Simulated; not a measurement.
Dispersion coefficients C6 (hartree bohr^6) between ground-configuration atoms and ions, from the Casimir-Polder integral (3/pi) of alpha_A(iw) alpha_B(iw). All-electron calculation, scalar-relativistic Kohn-Sham, PBE, spin-polarised, spherical densities, finite nucleus; open shells are filled with parallel spins first (spin-orbit coupling, left out, can overturn this in heavy ions); Fermi nuclear charge, rms radius of each element as measured or else 0.836 A^(1/3) + 0.57 fm. Program: a radial shooting solver on a logarithmic mesh with Libxc functionals. Response by self-consistent Sternheimer equations with the Hartree and adiabatic LDA kernel, the relativistic mass of each level held fixed and spin-orbit coupling left out. For heavy and open-shell atoms this level of theory can miss by tens of per cent.

| C6 | Cs | Bk | Ca | Sm | O+ | Pb | Cl+ | Cm |
|---|---|---|---|---|---|---|---|---|
| Cs | 6937 |  |  |  |  |  |  |  |
| Bk | 3383 | 1988 |  |  |  |  |  |  |
| Ca | 3591 | 2004 | 2066 |  |  |  |  |  |
| Sm | 4339 | 2425 | 2491 | 3008 |  |  |  |  |
| O+ | 101.9 | 76.11 | 67.19 | 84.04 | 5.171 |  |  |  |
| Pb | 1989 | 1248 | 1224 | 1487 | 54.59 | 810.1 |  |  |
| Cl+ | 325.3 | 236.2 | 214.2 | 265.2 | 14.40 | 166.4 | 41.63 |  |
| Cm | 3412 | 2019 | 2027 | 2455 | 78.88 | 1274 | 244.4 | 2053 |

Static polarisabilities (bohr^3): Cs ([Xe] 6s1) 404.8, Bk ([Rn] 5f9 7s2) 133.0, Ca ([Ar] 4s2) 152.4, Sm ([Xe] 4f6 6s2) 185.5, O+ ([He] 2s2 2p3) 2.623, Pb ([Hg] 6p2) 70.32, Cl+ ([Ne] 3s2 3p4) 8.809, Cm ([Rn] 5f7 6d1 7s2) 135.4. The combination rule 2 Ca Cb / ((alpha_b/alpha_a) Ca + (alpha_a/alpha_b) Cb) gives 85.11 for O+-Cs, against 101.9 from the integral.

Run times: 8 timed runs behind this took 0.44 to 3.9 s of wall time each (median 3 s), on one thread (processor not recorded).
